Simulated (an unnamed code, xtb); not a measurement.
# Ranking isomers of C5H9GeN

4 gas-phase structures of C5H9GeN, from a drawn sample of its isomers (lower ones may exist). Each was relaxed with GFN2-xTB; where two conformers were screened, the lower at r2SCAN-D4/def2-SVP is listed:

A. `N#C[C@@H]1C[CH2][GeH2][CH2]1`, a singlet
B. `N#C[C@@H]1CC[CH2][GeH2]1`, a singlet
C. `[CH3][GeH2][n]1cccc1`, a singlet
D. `[GeH3][CH2][C@@H]1C=CC=N1`, a singlet

Problem. Estimate their order in r2SCAN-D4/def2-SVP energy at these geometries, lowest first.

Solution. Calculated order at r2SCAN-D4/def2-SVP: C (0.0), B (12.0), A (13.6), D (32.7) kcal/mol.

Energies above the lowest of each column, in kcal/mol; the last columns are at PBE0-D3(BJ)/def2-SVP geometries and were run for some of them only (a dash: not run or not comparable):

```csv
structure,GFN2-xTB,HF/STO-3G,r2SCAN-D4/def2-SVP,PBE0-D3(BJ)/def2-SVP,CCSD(T)/def2-SVP + ΔMP2/def2-TZVPP
C,0.0,10.3,0.0,0.0,0.0
B,26.1,0.0,12.0,11.0,4.9
A,27.6,0.7,13.6,12.5,5.6
D,25.7,46.1,32.7,–,–
```

CCSD(T)/def2-SVP + ΔMP2/def2-TZVPP puts C lowest of those it was run on; HF/STO-3G picks B. Flexible structures stand in one conformer each, not always the lowest. Frequencies (GFN2-xTB) were run for A, B, C alone. ΔMP2 is the change of the MP2 energy from the smaller to the larger basis.

Over these structures GFN2-xTB departs from r2SCAN-D4/def2-SVP by 8.8 kcal/mol on average once a common shift is removed. The r2SCAN-D4/def2-SVP energy: about 3.1 s on a shared host (unnamed code).

Hardware used for the timed runs behind this: 4 threads of Arm Neoverse V1. The machines were shared with other jobs.
